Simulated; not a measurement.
Ionisation ladder of americium, from Am XXIII to Am XLIV. Each ion is in the ground configuration listed by NIST, and IE = E(next ion) - E(this ion). All-electron calculation, scalar-relativistic Kohn-Sham, PBEsol, spin-polarised, spherical densities, finite nucleus; open shells are filled with parallel spins first (spin-orbit coupling, left out, can overturn this in heavy ions); Fermi nuclear charge, rms radius 5.9048 fm. Program: a radial shooting solver on a logarithmic mesh with Libxc functionals.

species,configuration,E (hartree),"IE, Delta-SCF (eV)",-e(HOMO) (eV),HOMO,<r> HOMO (bohr),"IE, NIST (eV)",kind,error (eV)
Am XXIII,[Xe] 4f14 5d5,-30186.7304,581.94,567.18,5d up,0.735,571,theory,+10.9
Am XXIV,[Xe] 4f14 5d4,-30165.3446,612.40,597.52,5d up,0.728,616,theory,-3.6
Am XXV,[Xe] 4f14 5d3,-30142.8392,643.15,628.15,5d up,0.722,646,theory,-2.9
Am XXVI,[Xe] 4f14 5d2,-30119.2039,674.13,659.03,5d up,0.715,680,theory,-5.9
Am XXVII,[Xe] 4f14 5d1,-30094.4301,705.28,690.12,5d up,0.709,711,theory,-5.7
Am XXVIII,[Xe] 4f14,-30068.5118,878.31,862.05,5p,0.648,870,theory,+8.3
Am XXIX,[Kr] 4d10 4f14 5s2 5p5,-30036.2344,912.22,896.02,5p down,0.643,900,theory,+12.2
Am XXX,[Kr] 4d10 4f14 5s2 5p4,-30002.7111,945.93,929.87,5p down,0.639,940,theory,+5.9
Am XXXI,[Kr] 4d10 4f14 5s2 5p3,-29967.9488,988.47,971.77,5p up,0.635,980,theory,+8.5
Am XXXII,[Kr] 4d10 4f14 5s2 5p2,-29931.6234,1023.3,1006.7,5p up,0.631,1090,theory,-66.7
Am XXXIII,[Kr] 4d10 4f14 5s2 5p1,-29894.0160,1058.0,1041.5,5p up,0.626,1130,theory,-72.0
Am XXXIV,[Kr] 4d10 4f14 5s2,-29855.1352,1237.6,1219.7,5s,0.575,1240,theory,-2.4
Am XXXV,[Kr] 4d10 4f14 5s1,-29809.6530,1279.0,1260.8,5s up,0.572,1280,theory,-1.0
Am XXXVI,[Kr] 4d10 4f14,-29762.6520,1515.8,1483.1,4f,0.319,1410,theory,+105.8
Am XXXVII,[Kr] 4d10 4f13,-29706.9471,1583.0,1549.8,4f down,0.315,1490,theory,+93.0
Am XXXVIII,[Kr] 4d10 4f12,-29648.7731,1651.2,1617.5,4f down,0.312,1570,theory,+81.2
Am XXXIX,[Kr] 4d10 4f11,-29588.0939,1720.3,1686.2,4f down,0.309,1650,theory,+70.3
Am XL,[Kr] 4d10 4f10,-29524.8738,1790.4,1755.8,4f down,0.306,1730,theory,+60.4
Am XLI,[Kr] 4d10 4f9,-29459.0782,1861.4,1826.4,4f down,0.304,1820,theory,+41.4
Am XLII,[Kr] 4d10 4f8,-29390.6733,1933.3,1897.9,4f down,0.301,1900,theory,+33.3
Am XLIII,[Kr] 4d10 4f7,-29319.6265,2023.8,1987.4,4f up,0.297,1980,theory,+43.8
Am XLIV,[Kr] 4d10 4f6,-29245.2529,2098.7,2061.8,4f up,0.294,2070,theory,+28.7

Reference values: NIST Atomic Spectra Database (exp. = measured, semi-emp. = semi-empirical, theory = theoretical value adopted there). The ionisation energy per charge of the ion left behind rises most, in proportion, at Am XXVIII ([Xe] 4f14), from 26.121 to 31.368 eV. Open shells are spherical and high-spin; term and fine-structure splittings are not resolved. Spin-orbit splitting is averaged out at the scalar-relativistic level.

Timing: 23 timed runs behind this needed 0.19 to 0.26 s of wall time each (median 0.21 s), on one thread (processor not recorded).
